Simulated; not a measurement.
Ar4+, configuration [He] 2s2 2p5.75 3s2 3p2 3d0.25 (fractional occupations, a model configuration).

Calculated with a radial shooting solver on a logarithmic mesh with Libxc functionals: non-relativistic Kohn-Sham, exchange-only r2SCAN, spin-polarised, spherical densities, point nucleus; open shells are filled with parallel spins first; meta-GGA in the generalised Kohn-Sham scheme.

Energy parts (hartree):
| part | energy |
|---|---|
| total | -519.29034 |
| kinetic | 519.29034 |
| electron-nucleus | -1200.86011 |
| Hartree | 190.34050 |
| exchange | -28.06107 |

Orbitals (lengths in bohr, moments of r in powers of bohr; r(max) is where P^2 peaks):
| orbital | occ. | eigenvalue (hartree) | <1/r> | r(max) | <r> | <r^2> |
|---|---|---|---|---|---|---|
| 1s up | 1 | -117.7795 | 17.54 | 0.05655 | 0.08620 | 0.009985 |
| 1s down | 1 | -117.7196 | 17.55 | 0.05654 | 0.08615 | 0.009974 |
| 2s up | 1 | -13.79376 | 3.574 | 0.3383 | 0.4113 | 0.2005 |
| 2s down | 1 | -13.72111 | 3.568 | 0.3387 | 0.4113 | 0.2003 |
| 2p up | 3 | -11.35988 | 3.481 | 0.2796 | 0.3722 | 0.1717 |
| 2p down | 2.75 | -11.26049 | 3.475 | 0.2804 | 0.3725 | 0.1717 |
| 3s up | 1 | -3.13435 | 1.112 | 1.109 | 1.247 | 1.770 |
| 3s down | 1 | -2.90293 | 1.100 | 1.111 | 1.261 | 1.815 |
| 3p up | 2 | -2.50801 | 1.027 | 1.155 | 1.316 | 1.996 |
| 3p down | 0 | -2.28759 | 1.014 | 1.160 | 1.335 | 2.061 |
| 3d up | 0.25 | -1.58294 | 0.8416 | 1.189 | 1.449 | 2.481 |
| 3d down | 0 | -1.38579 | 0.8385 | 1.192 | 1.458 | 2.514 |
| 4s up | 0 | -1.07585 | 0.4710 | 2.759 | 2.905 | 9.487 |
| 4p up | 0 | -0.90501 | 0.4184 | 3.054 | 3.227 | 11.71 |

The highest occupied level is 3d up at -43.074 eV. The configuration is held as typed, so some empty levels lie below it. Spin moment in Bohr magnetons: 2.5. The density falls to 0.001 e/bohr^3 at r = 2.80 bohr. Summed over all electrons, <r^2> = 9.605 bohr^2, which gives a Langevin (diamagnetic) susceptibility term of -7.61 x 10^-6 cm^3/mol. The spin density at the nucleus is 0.019 e/bohr^3 (1s -1.204, 2s 0.738, 3s 0.485), a Fermi contact field of 0.97 T. Virial ratio -V/T = 2.00000.

The run behind this took 0.12 s on one thread (processor not recorded).
